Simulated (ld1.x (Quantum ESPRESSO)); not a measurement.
Plane-wave convergence, RRKJ potential for Mn (Z = 25)

```
Element                 : Mn (Z = 25)
Generator               : ld1.x (Quantum ESPRESSO) 7.5
Type                    : norm-conserving RRKJ (Kleinman–Bylander form)
Functional              : PBEsol
Relativity              : scalar-relativistic
Frozen core             : [Ar]
Valence charge          : 7
Reference configuration : 3d5 4s2 4p0
Partial waves           : 4p (bound, empty): rc 2.45 bohr; 3d (bound): rc 1.65 bohr; 4s (bound): rc 2.55 bohr
Local potential         : the s channel
Core correction         : Bessel-smoothed model core inside 0.80 bohr
rho0                    : 0.005
```

The pseudo-atom Hamiltonian at the reference potential is diagonalised in spherical Bessel functions j_l(qr) that vanish at 20 bohr, with q² up to the cutoff. All-electron valence levels (Ry): 4p -0.0990, 3d -0.4994, 4s -0.3766.

Task: How do the lowest levels (Ry) of each channel move with the cutoff, and are there ghosts?

Result:

```tsv
cutoff (Ry)	p #1	p #2	d #1	s #1	s #2	f #1	Σ f·Δε (mRy)
8	-0.0982	0.0471	0.0573	-0.3744	0.0058	0.1105	2787.6
12	-0.0989	0.0470	0.0572	-0.3748	0.0057	0.1105	2786.5
18	-0.0990	0.0469	0.0569	-0.3764	0.0056	0.1105	2781.9
21	-0.0990	0.0469	0.0565	-0.3765	0.0056	0.1105	2779.8
30	-0.0990	0.0469	0.0477	-0.3766	0.0056	0.1105	2735.3
40	-0.0990	0.0469	-0.3304	-0.3766	0.0056	0.1105	845.1
50	-0.0990	0.0469	-0.4773	-0.3766	0.0056	0.1105	110.1
60	-0.0990	0.0469	-0.4975	-0.3766	0.0056	0.1105	9.2
70	-0.0990	0.0469	-0.4989	-0.3766	0.0056	0.1105	2.6
90	-0.0990	0.0469	-0.4992	-0.3766	0.0056	0.1105	0.6
110	-0.0990	0.0469	-0.4993	-0.3766	0.0056	0.1105	0.2
400	-0.0990	0.0469	-0.4994	-0.3766	0.0056	0.1105	0.0
```

Result: no extra level below or beside the all-electron valence levels (p, d, s, f tested); 10 mRy is reached at 60 Ry and 1 mRy at 90 Ry.

Its largest configuration-test error is -439 meV.

Cost: the calculation behind this took 1.6 s (wall time) on one thread (processor not recorded).
